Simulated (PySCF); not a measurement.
Isomers of CH5NOSi. Level of theory: PBE0-D3(BJ)/def2-SVP geometry optimisation, gas phase in PySCF 2.14.0. One conformer each; no zero-point energy, no entropy. No frequencies were run at this level. Point groups hold within 0.08 Å.

Problem. Order them by energy at this level, lowest first, and give relative energies in kcal/mol.
A. `[O:1]=[CH:2][NH:3][SiH3:4]` with O1–C2–N3–Si4 0°
B. `[CH2:1]=[N:2][SiH2:3][OH:4]` with C1–N2–Si3–O4 124°, N2–Si3–O4–H 53°
C. `[NH2:1][SiH2:2][CH:3]=[O:4]` with H–N1–Si2–C3 -141° and 75°, N1–Si2–C3–O4 -163°
D. `[SiH3]C(N)=O`

Solution. A (0.0), B (3.5), D (14.5), C (22.3).

As drawn, the lowest has a C(=O)–N unit, which the highest lacks; the highest has an Si–C bond, which the lowest lacks.

| SMILES | E (Eh) | E rel (kcal/mol) | dipole (D) | point group | A, B, C (MHz) |
| --- | --- | --- | --- | --- | --- |
| O=CN[SiH3] | -460.07832 | 0.0 | 3.37 | Cs | 14202, 4043, 3270 |
| C=N[SiH2]O | -460.07278 | 3.5 | 1.13 | C1 | 17274, 3481, 3192 |
| NC(=O)[SiH3] | -460.05527 | 14.5 | 3.50 | – | 10210, 4328, 3154 |
| N[SiH2]C=O | -460.04272 | 22.3 | 3.54 | C1 | 18800, 3026, 2738 |

Problem. As an exercise, what shares would exp(−E/RT) give at 1000 K from these electronic energies alone (no entropy, no degeneracies)?

Solution. RT = 1.987 kcal/mol: O=CN[SiH3] 85.1 %, C=N[SiH2]O 14.8 %, NC(=O)[SiH3] 0.1 %, N[SiH2]C=O under 0.1 %.

Time and hardware: 4 timed runs behind this (PBE0-D3(BJ)/def2-SVP geometry optimisation; inputs of 9 atoms) needed 13 to 35 s of wall time each, on one thread of Arm Neoverse V1 or Intel Xeon Platinum 8488C (where recorded). Some hosts were shared, so the times are rough.
